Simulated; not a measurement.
Reactions of C₃H₄Cl₂Si (`C#C[Si](C)(Cl)Cl`).

Calculated with an electronic-structure code (gas phase, PBE0-D4/def2-TZVP geometries, no zero-point term in ΔE). CCSD(T)/CBS adds triple-zeta CCSD(T) − MP2 to the extrapolated MP2 energy (def2 sets, frozen cores). This one scheme is used for every species. Functionals use def2-TZVPP. B3LYP here is the variant with VWN-RPA as its local correlation; programs differ in this. Elements past krypton have def2 core potentials. For I, In, Se, Sn, Zr outer-core shells are correlated without core-valence functions, which leaves a few kJ/mol of doubt a bond. Scalar relativity is left out up to krypton. Each species was taken in one conformer, which may not be the lowest.

| reaction | PBE0-D4 (kJ/mol) | ωB97M-V (kJ/mol) | B3LYP-D4 (kJ/mol) | CCSD(T)/CBS(def2) (kJ/mol) |
| --- | --- | --- | --- | --- |
| `C#C[Si](C)(Cl)Cl` + `N=C[SeH]` → `C#C[SiH](C)Cl` + `N=C(Cl)[SeH]` | 148 | 153 | 148 | 152 |
| `C#C[Si](C)(Cl)Cl` + CH₄ → `C[Si](C)(Cl)Cl` + `C#C` | 32 | 30 | 36 | 33 |
| `C#C[Si](C)(Cl)Cl` + `C#[C][Zr]([Cl])([Cl])[O]C` → `C#C[Si](Cl)(Cl)C#C` + `C[O][Zr]([CH3])([Cl])[Cl]` | 49 | 50 | 48 | 47 |
| `C#C[Si](C)(Cl)Cl` + `CCOC#N` → `C[Si](Cl)(Cl)C#N` + `C#COCC` | 19 | 16 | 18 | 19 |
| `C#C[Si](C)(Cl)Cl` + HI → `CI` + `C#C[SiH](Cl)Cl` | 66 | 67 | 62 | 59 |
| `C#C[Si](C)(Cl)Cl` + `[NH2][InH][Cl]` → `C[Si](N)(Cl)Cl` + `C#[C][InH][Cl]` | -39 | -44 | -37 | -37 |
| `C#C[Si](C)(Cl)Cl` + `[OH][Al]([OH])[O][SiH3]` → `C[O][Al]([OH])[O][SiH3]` + `C#C[SiH](Cl)Cl` | 119 | 120 | 112 | 121 |
| `C#C[Si](C)(Cl)Cl` + `[NH2][SnH3]` → `C#C[NH][SnH3]` + `C[SiH](Cl)Cl` | 66 | 76 | 69 | 84 |

Largest T1 diagnostic: 0.016, for `C#[C][Zr]([Cl])([Cl])[O]C`.

Wall-clock times of runs on species here (2 to 13 atoms): PBE0-D4/def2-TZVPP single point (24 runs), 0.25 to 17 s each on 2 to 4 threads, plus one NVIDIA H100 GPU for one of the runs; PBE0-D4/def2-TZVP vibrational analysis (22 runs), 1.7 s to 4.8 min each on 2 to 4 threads, plus one NVIDIA H100 GPU for 4 of the runs. They ran on various AMD EPYC, Arm Neoverse and Intel Xeon processors (where recorded). Some hosts and some GPUs were shared with other jobs. The program was a development build.
